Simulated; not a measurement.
A set of 12 reactions (redistribution), with CCSD(T)/CBS values in kJ/mol:

```csv
reaction,ΔE
`[F][In]([F])[Br]` + `C[NH][In]([Cl])[Cl]` → `C[NH][In]([F])[F]` + `[Cl][In]([Cl])[Br]`,0.3
`CO[Si](N)(F)F` + `O[SiH2]S[SiH2]Cl` → `CO[Si](N)(F)Cl` + `O[SiH2]S[SiH2]F`,15.6
`CO[SiH](O)Cl` + `F[Si](F)(Cl)O[SiH3]` → `O[SiH](Cl)O[Si](F)(F)Cl` + `CO[SiH3]`,8.5
`[GeH3][N]1C=C1` + `O[SiH2][CH2][GeH3]` → `O[SiH2][GeH3]` + `[GeH3][CH2]N1C=C1`,50.8
`CC[O][Sb]([SiH3])[Cl]` + `CBF` → `[F][Sb]([SiH3])[Cl]` + `CBOCC`,-20.2
`CC[SiH2][TeH]` + `[SiH3]C1(Cl)CC1` → `ClC1([TeH])CC1` + `CC[SiH2][SiH3]`,103.8
`FB(F)[SeH]` + `O[Si@@H](F)[C@@H]1CO1` → `FB(F)C1CO1` + `O[SiH](F)[SeH]`,-20.3
`C[Se][In]([F])[F]` + `[F][Zr]([F])([Cl])[SeH]` → `C[Se][Zr]([F])([F])[Cl]` + `[F][In]([F])[SeH]`,-0.8
`Cl[Si](Cl)(Cl)Br` + `[F][Sn]([F])([Cl])[Br]` → `Cl[Si](Cl)(Cl)Cl` + `[F][Sn]([F])([Br])[Br]`,-21.7
`FB([SiH3])C[SiH3]` + `BC(=C)C` → `CB(F)[SiH3]` + `BC(=C)C[SiH3]`,13.8
`[BH2][Al]([NH2])[NH2]` + `SC1[SiH2]S1` → `BC1[SiH2]S1` + `[NH2][Al]([NH2])[SH]`,-233.8
`[I][Ga]([I])[I]` + `[SnH3][I]` → `[I][GaH][I]` + `[I][SnH2][I]`,12.2
```

Program: an electronic-structure code. Geometries: PBE0-D4/def2-TZVP. ΔE: electronic, gas phase. CCSD(T)/CBS adds triple-zeta CCSD(T) − MP2 to the extrapolated MP2 energy (def2 sets, frozen cores). This one scheme is used for every species. Functionals use def2-TZVPP. B3LYP here is the variant with VWN-RPA as its local correlation; programs differ in this. def2 core potentials past Kr. For Br, Ga, Ge, I, In, Sb, Se, Sn, Te, Zr outer-core shells are correlated without core-valence functions, which leaves a few kJ/mol of doubt a bond. Scalar relativity is left out up to krypton. Each species was taken in one conformer, which may not be the lowest. Close contacts that the SMILES don't draw, and that count in the energies: H···Zr 2.72 Å in `C[Se][Zr]([F])([F])[Cl]`.

Question: Give the mean, mean absolute and largest difference (level minus CCSD(T)/CBS, kJ/mol) for: PBE-D4, r2SCAN-D4, ωB97M-V, PBE, r2SCAN, PBE0, B3LYP, HF/def2-TZVPP, SCS-MP2/def2-TZVPP, CCSD/def2-TZVPP, HF/def2-QZVPP, SCS-MP2/def2-QZVPP, MP2/CBS(def2), CCSD/CBS(def2). (An estimate is asked.)

Answer: the program gave:
```tsv
level	mean	mean absolute	largest
PBE-D4	-1.9	4.0	-13.8
r2SCAN-D4	-1.3	2.3	-8.7
ωB97M-V	-0.2	2.0	5.5
PBE	-2.4	4.6	-15.1
r2SCAN	-1.4	2.4	-8.6
PBE0	-1.8	3.1	-12.6
B3LYP	-1.3	3.7	-12.0
HF/def2-TZVPP	1.7	4.7	15.9
SCS-MP2/def2-TZVPP	2.0	2.7	12.0
CCSD/def2-TZVPP	1.4	1.8	12.5
HF/def2-QZVPP	1.3	4.9	15.5
SCS-MP2/def2-QZVPP	1.1	1.6	6.3
MP2/CBS(def2)	0.4	2.8	-10.0
CCSD/CBS(def2)	0.0	1.1	2.7
```

The largest T1 diagnostic in the set is 0.016, for `C[NH][In]([F])[F]` (customary mark 0.02).

CCSD(T)/CBS is a level of theory with its own doubt, and the functionals carry their triple-zeta basis error, so these figures describe this set and don't rank the functionals.

Wall times of runs on species here (4 to 14 atoms): PBE-D4/def2-TZVPP single point (48 runs), 1 to 6.5 s each on 2 to 4 threads, plus one NVIDIA H100 GPU for 3 of the runs; B97M-V/def2-TZVPP single point (41 runs), 3 to 17 s each on 2 to 4 threads, plus one NVIDIA H100 GPU for 2 of the runs; MP2/def2-QZVPP single point (46 runs), 3.5 to 56 s each on 2 to 4 threads, plus one NVIDIA H100 GPU for 5 of the runs; PBE0-D4/def2-TZVP vibrational analysis (41 runs), 27 s to 5 min each on 2 to 4 threads, plus one NVIDIA H100 GPU for 2 of the runs. They ran on various AMD EPYC, Arm Neoverse and Intel Xeon processors (where recorded). Some hosts and some GPUs were shared, so the times are rough. The program was a development build.
